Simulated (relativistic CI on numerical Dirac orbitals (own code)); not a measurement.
**Ts3+: what numerical and physical settings do to a radial Dirac CI calculation**

Reference input:

```
atom Ts  Z=117  charge=3  electrons=114
nucleus A=294  rms_radius_fm=6.1289
hamiltonian dirac-coulomb  breit=on  qed=on  c_scale=1
orbitals kli  potential=per-configuration
slater_scale 1
correlation none
mixing on
grid step=0.0125 r_max=80.9
scf mixing=0.4 start=green max_iterations=150 tolerance=2e-08 node_fill=0.05
configurations
  [Rn] 5f14 6d10 7s2 7p2
end
```

Computed lowest total energy -53328.77603 Ha, first excitation 80145.8 cm⁻¹, 13 SCF steps. Runs with settings changed; * marks those that are bad on purpose (the QED terms keep the true α when c is scaled):

```tsv
Changed	Outcome	Lowest level	ΔE (Ha)	First excitation (cm⁻¹)	SCF steps	Message
SCF tolerance 1e-10, grid step 0.006, nuclear radius 6.7418 fm	converged	7p² ³P0	30.6	80004.5	14	
Breit term off, speed of light × 10	converged	7p² ³P0	7910	147.7	12	
SCF tolerance 1e-10, Slater scale 0.5	converged	7p² ³P0	-0.0051	83440.1	14	
grid step 0.008, Slater scale 1.2	converged	7p² ³P0	0.00142	78903.9	13	
speed of light × 0.05 *	not converged				1	SCF of 1s2 2s2 2p6 3s2 3p6 3d10 4s2 4p6 4d10 4f14 5s2 5p6 5d10 5f14 6s2 6p6 6d10 7s2 7p2 stopped: an orbital could not be found
end of the grid at 20.23 bohr *	converged	7p² ³P0	-5.82e-11	80145.8	13
```

With so few configurations and no correlation, terms lie too far apart (by 10 to 50 % near neutrality), their order can be wrong, and levels of other configurations are missing.
